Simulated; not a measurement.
A set of 12 reactions (redistribution), with CCSD(T)/CBS values in kJ/mol:

| reaction | ΔE |
| --- | --- |
| `C[SiH](Cl)N[SiH2]Cl` + `[AlH2][NH][AlH2]` → `[AlH2][NH][SiH2]Cl` + `C[SiH](Cl)[NH][AlH2]` | -9.1 |
| `OC[SiH](F)S` + `OC[SiH2][SeH]` → `OC[SiH](O)F` + `SC[SiH2][SeH]` | -104.4 |
| `[OH][Ge]([OH])([OH])[Cl]` + `C[SiH](O)S` → `[OH][GeH]([OH])[OH]` + `C[Si](O)(S)Cl` | -36.5 |
| `CO[SiH2]S[SiH3]` + `BO[SiH2][GeH3]` → `BO[SiH2]S[SiH3]` + `CO[SiH2][GeH3]` | 5.3 |
| `C=[CH][InH2]` + `[AlH2][SiH2]C[SiH3]` → `[SiH3][CH2][InH2]` + `C=C[SiH2][AlH2]` | 5.1 |
| `[OH][Mg][SH]` + `CCB(Cl)Br` → `[OH][Mg][Br]` + `CCB(S)Cl` | -72.3 |
| `C[S][GeH2][CH3]` + `OC[TeH]` → `C[S][GeH2][OH]` + `CC[TeH]` | -86.5 |
| `B[BH][GeH3]` + `O[SiH2]OC[SiH3]` → `O[SiH2][BH][GeH3]` + `BOC[SiH3]` | -16.0 |
| `C#CC[SiH2]F` + `[SiH3]NP` → `F[SiH2]NP` + `C#CC[SiH3]` | -15.7 |
| `[F][In]([F])[I]` + `S[CH2][GaH2]` → `[F][InH][I]` + `[F][GaH][CH2]S` | -51.3 |
| `[OH][GeH]1[O][SiH2]1` + `CBCCF` → `F[CH2][GeH]1[O][SiH2]1` + `CBCO` | 135.3 |
| `O[SiH](F)NBS` + `O[SiH2][SiH2]O[SiH3]` → `[SiH3]O[SiH2]BS` + `O[SiH2]N[SiH](O)F` | 20.1 |

Program: an electronic-structure code. Geometries: PBE0-D4/def2-TZVP. ΔE: electronic, gas phase. CBS: MP2 limit from def2 TZ/QZ plus the TZ coupled-cluster correction, frozen cores. DFT in def2-TZVPP. B3LYP here is the variant with VWN-RPA as its local correlation; programs differ in this. def2 core potentials past Kr. For Br, Ga, Ge, I, In, Mg, Se, Te outer-core shells are correlated without core-valence functions, which leaves a few kJ/mol of doubt a bond. Scalar relativity is left out up to krypton. One conformer a species, not always the lowest. Close contacts that the SMILES don't draw, and that count in the energies: Ga···S 2.62 Å in `S[CH2][GaH2]`; S···Ga 2.77 Å in `[F][GaH][CH2]S`.

Give the mean, mean absolute and largest difference (level minus CCSD(T)/CBS, kJ/mol) for: PBE-D4, r2SCAN-D4, ωB97X-V, ωB97M-V, B2PLYP, PBE0, B3LYP, HF/def2-TZVPP, SCS-MP2/def2-TZVPP, CCSD/def2-TZVPP, CCSD(T)/def2-TZVPP, MP2/def2-QZVPP, HF/CBS(def2), CCSD/CBS(def2). (An estimate is asked.)

The program gave:
| level | mean | mean absolute | largest |
| --- | --- | --- | --- |
| PBE-D4 | 3.4 | 6.3 | 18.1 |
| r2SCAN-D4 | 2.2 | 4.1 | 8.0 |
| ωB97X-V | 1.0 | 3.2 | 8.3 |
| ωB97M-V | 0.8 | 2.9 | 6.8 |
| B2PLYP | -0.2 | 2.6 | -7.2 |
| PBE0 | 1.7 | 5.1 | 13.9 |
| B3LYP | -0.1 | 5.3 | 9.4 |
| HF/def2-TZVPP | -2.7 | 7.3 | -18.2 |
| SCS-MP2/def2-TZVPP | -0.8 | 2.9 | -8.6 |
| CCSD/def2-TZVPP | -0.6 | 2.1 | -10.4 |
| CCSD(T)/def2-TZVPP | 0.1 | 1.9 | -7.6 |
| MP2/def2-QZVPP | -0.4 | 2.7 | 8.4 |
| HF/CBS(def2) | -2.7 | 7.7 | -18.6 |
| CCSD/CBS(def2) | -0.6 | 1.1 | -3.2 |

The largest T1 diagnostic in the set is 0.015, for `[F][In]([F])[I]` (customary mark 0.02).

CCSD(T)/CBS is a level of theory with its own doubt, and the functionals carry their triple-zeta basis error, so these figures describe this set and don't rank the functionals.

Wall times of runs on species here (4 to 13 atoms): PBE-D4/def2-TZVPP single point (48 runs), 0.95 to 15 s each on 2 to 4 threads, plus one NVIDIA H100 GPU for 2 of the runs; r2SCAN-D4/def2-TZVPP single point (48 runs), 1.6 to 13 s each on 2 to 4 threads, plus one NVIDIA H100 GPU for 2 of the runs; B97M-V/def2-TZVPP single point (34 runs), 3.4 to 16 s each on 2 to 4 threads; wB97M-V/def2-TZVPP single point (48 runs), 3.6 to 21 s each on 2 to 4 threads, plus one NVIDIA H100 GPU for 2 of the runs; PBE0-D4/def2-TZVP relaxation (48 runs), 9.5 s to 5.6 min each on 2 to 4 threads, plus one NVIDIA H100 GPU for 3 of the runs; PBE0-D4/def2-TZVP vibrational analysis (34 runs), 23 s to 4.2 min each on 2 to 4 threads. They ran on various AMD EPYC, Arm Neoverse and Intel Xeon processors (where recorded). Some hosts and some GPUs were shared, and the program was a development build.
